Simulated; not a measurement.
Reactions of CH₃BClFSe, SMILES `C[Se]B(F)Cl`.

Computed with an electronic-structure code on PBE0-D4/def2-TZVP structures; ΔE is electronic, products minus reactants. CBS: MP2 limit from def2 TZ/QZ plus the TZ coupled-cluster correction, frozen cores. This one scheme is used for every species. DFT in def2-TZVPP. B3LYP here is the variant with VWN-RPA as its local correlation; programs differ in this. Triplets are unrestricted, without spin–orbit coupling. For Br, Se outer-core shells are correlated without core-valence functions, which leaves a few kJ/mol of doubt a bond. Scalar relativity is left out up to krypton. Each species was taken in one conformer, which may not be the lowest.

```csv
reaction,PBE0-D4 (kcal/mol),HF/CBS(def2) (kcal/mol),B3LYP-D4 (kcal/mol),MP2/CBS(def2) (kcal/mol)
`C[Se]B(F)Cl` + H–F → `FB(F)Cl` + `C[SeH]`,-16.4,-26.5,-18.6,-13.7
`C[Se]B(F)Cl` + H₂S → `FB(S)Cl` + `C[SeH]`,-0.3,-2.1,-0.3,1.4
`C[Se]B(F)Cl` + CH₄ → `C[Se]B(C)F` + HCl,20.0,19.6,20.3,21.0
`C[Se]B(F)Cl` + HBr → `FB(Cl)Br` + `C[SeH]`,0.2,-2.9,0.1,0.5
`C[Se]B(F)Cl` + `N=C(N)O` → `CNC(=N)O` + `FB(Cl)[SeH]`,6.0,4.6,5.9,7.4
`C[Se]B(F)Cl` + H₂ → `C[Se]BCl` + H–F,25.0,25.0,26.8,24.8
`C[Se]B(F)Cl` + `CC(C)N` → `CC(C)NB(F)Cl` + `C[SeH]`,-14.9,-19.0,-16.1,-13.5
`C[Se]B(F)Cl` → `[CH2]` (triplet) + `FB(Cl)[SeH]`,103.7,68.2,102.9,108.4
`C[Se]B(F)Cl` + H₂ → `FB(Cl)[SeH]` + CH₄,-16.2,-21.3,-16.2,-14.2
`C[Se]B(F)Cl` + `OC(F)(F)F` → `FB(Cl)OC(F)(F)F` + `C[SeH]`,-7.3,-15.2,-9.3,-6.1
```

Question: Give the CCSD(T)/CBS values in the same order. (An estimate is asked.)

Answer: Computed: -15.9, 0.8, 19.5, 0.4, 6.4, 24.3, -14.5, 104.6, -15.6, -8.0 kcal/mol.

Largest T1 diagnostic: 0.013, for `N=C(N)O`.

Wall-clock times of runs on species here (2 to 15 atoms): PBE0-D4/def2-TZVPP single point (21 runs), 0.05 to 6 s each on 2 to 4 threads, plus one NVIDIA H100 GPU for one of the runs; PBE0-D4/def2-TZVP vibrational analysis (19 runs), 0.15 s to 5.4 min each on 2 to 4 threads, plus one NVIDIA H100 GPU for one of the runs. They ran on various AMD EPYC, Arm Neoverse and Intel Xeon processors (where recorded). Some hosts and some GPUs were shared, and the program was a development build.
